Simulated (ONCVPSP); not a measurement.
**Building the ONCV potential for Rn (Z = 86) (PBE, scalar-relativistic).**

radon, optimised norm-conserving Vanderbilt (ONCV), made with ONCVPSP 4.0.1 (PBE, scalar-relativistic). Core [Xe] 4f14 5d10, reference 6s2 6p6. Waves: 6s: rc 1.50 bohr, ncon 4, nbas 8, qcut 3.3 1/bohr, 2 projectors, debl 1.8 Ha; 6p: rc 2.25 bohr, ncon 4, nbas 7, qcut 3 1/bohr, 2 projectors, debl 3.1 Ha; d scattering state at 0.32 Ha: rc 2.40 bohr, ncon 3, nbas 7, qcut 4.4 1/bohr, 2 projectors, debl 1.9 Ha. Local part: polynomial inside 1.20 bohr (lpopt 5, dvloc0 0 Ha). Core correction: none.

All-electron outer shells of the reference configuration (PBE, scalar-relativistic, ld1.x):

| shell | level (eV) | outermost node (bohr) | outermost maximum (bohr) |
| --- | --- | --- | --- |
| 5p | -127.78 | 0.45 | 0.81 |
| 5d | -46.27 | 0.48 | 0.94 |
| 6s | -21.88 | 0.90 | 1.64 |
| 6p | -7.71 | 1.04 | 2.06 |

Task: Estimate the cutoffs (Ha) at which the residual kinetic energy of the hardest occupied pseudo-wave falls to 1 and 0.1 mHa per electron.

Result: 27 Ha and 70 Ha. The cutoffs count occupied waves only; projector 2 of the s channel, the hardest unoccupied one, needs 92 Ha at the loose tolerance.

Task: Does the potential have ghost states?

Result: Ghosts flagged at negative energy: s at -102.0 eV, p at -5.7 eV; GHOST(+) flagged for d at 45.1 eV, s at 172.5 eV. A true bound ghost makes a file unfit for plane-wave use.

Task: Which valence shell sets the plane-wave cutoff?

Result: 6s: 27 Ha for 1 mHa per electron, against 21 Ha for 6p.

4 of 4 tests not solved or not reliable.

The ONCVPSP run behind this took 3.7 s (wall time) on one thread (processor not recorded).
